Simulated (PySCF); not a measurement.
Ga(F)2(OH)(SH2) (F2GaH3OS), SMILES S.[Ga]([F])([F])[OH] (of its parts, which are bonded in the computed structure), neutral, multiplicity 1.

Coordinates come from a PBE0-D3(BJ)/def2-SVP optimisation. The structure was generated by enumeration; whether it is a known compound was not checked. One conformer was computed; it need not be the lowest.

Two levels are set side by side: TDDFT-PBE/def2-SVPD (PySCF) and TDDFT-M06-2X/def2-SVPD (PySCF). Vertical, same geometry. The lowest singlet is HOMO→LUMO+1 54 %, HOMO→LUMO 45 % with PBE and HOMO→LUMO+1 66 %, HOMO−1→LUMO+1 19 % with the other functional; states are paired by order. Differences are taken from unrounded values.

```
quantity                               TDDFT-M06-2X
-------------------------------------  ------------
lowest singlet excitation (eV)                 6.93
lowest triplet excitation (TDA) (eV)           6.61
first bright state (f over 0.05) (eV)          7.18
its oscillator strength                        0.11
```

Problem. What does TDDFT-PBE give, and how far is it from TDDFT-M06-2X? (An estimate is asked for; the answer gives what the named calculation found.)

Solution. 
| quantity | TDDFT-PBE | TDDFT-PBE minus TDDFT-M06-2X |
|---|---|---|
| lowest singlet excitation (eV) | 5.61 | -1.32 |
| lowest triplet excitation (TDA) (eV) | 5.34 | -1.27 |
| first bright state (f over 0.05) (eV) | 6.70 | -0.48 |
| its oscillator strength | 0.07 | -0.04 |

Functionals without exact exchange tend to place singlet excitations lower, as here. Differences between two approximate levels are no errors against the true value.

Rough cost on one machine, each run with all the roots and properties that it gave: TDDFT-M06-2X against TDDFT-PBE about 20 times.
